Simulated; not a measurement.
Reaction (ligand exchange at a B–O bond): `OBF` + `CCO` → `CCOBF` + H₂O

Calculated with an electronic-structure code (gas phase, PBE0-D4/def2-TZVP geometries, no zero-point term in ΔE). CBS: MP2 limit from def2 TZ/QZ plus the TZ coupled-cluster correction, frozen cores. This one scheme is used for every species. DFT in def2-TZVPP. B3LYP here is the variant with VWN-RPA as its local correlation; programs differ in this. Each species was taken in one conformer, which may not be the lowest.

Task: Is it downhill or uphill in electronic energy at CCSD(T)/CBS, and by how much? (Best estimate.)

Result: the program gave: Downhill: ΔE = -6.9 kJ/mol.

Task: What do these levels give: LDA (SPW92), BLYP-D4, B3LYP-D4, ωB97M-V, B2PLYP, PBE-QIDH, PBE0, r2SCANh, MP2/def2-SVP, CCSD/def2-SVP, MP2/def2-QZVPP, SCS-MP2/def2-QZVPP? (Estimate.)

Result: The calculation gave: LDA (SPW92) -3.1, BLYP-D4 -3.6, B3LYP-D4 -3.8, ωB97M-V -2.8, B2PLYP -2.1, PBE-QIDH -2.8, PBE0 -0.4, r2SCANh -1.8, MP2/def2-SVP 3.2, CCSD/def2-SVP 3.9, MP2/def2-QZVPP -7.0, SCS-MP2/def2-QZVPP -5.7 kJ/mol.

Largest T1 diagnostic among the species: 0.013.

Leaving LDA and LC-ωPBE aside and taking each functional with its dispersion term where it has one, the values spread over 1.7 kJ/mol, from B3LYP-D4 to B2PLYP. LDA lies −3.3 kJ/mol from PBE without D4. At CCSD(T), def2-SVP lies +10.1 kJ/mol from the extrapolated value and def2-TZVPP +2.4 kJ/mol.

Wall-clock times of runs on species here (3 to 11 atoms): BLYP-D4/def2-TZVPP single point (4 runs), 0.2 to 1.7 s each; B3LYP-D4/def2-TZVPP single point (4 runs), 0.25 to 3.5 s each; MP2/def2-QZVPP single point (2 runs), 15 to 20 s each; PBE0-D4/def2-TZVP vibrational analysis (4 runs), 0.8 s to 2 min each. They ran on 2 to 4 threads (processor not recorded). The program was a development build.
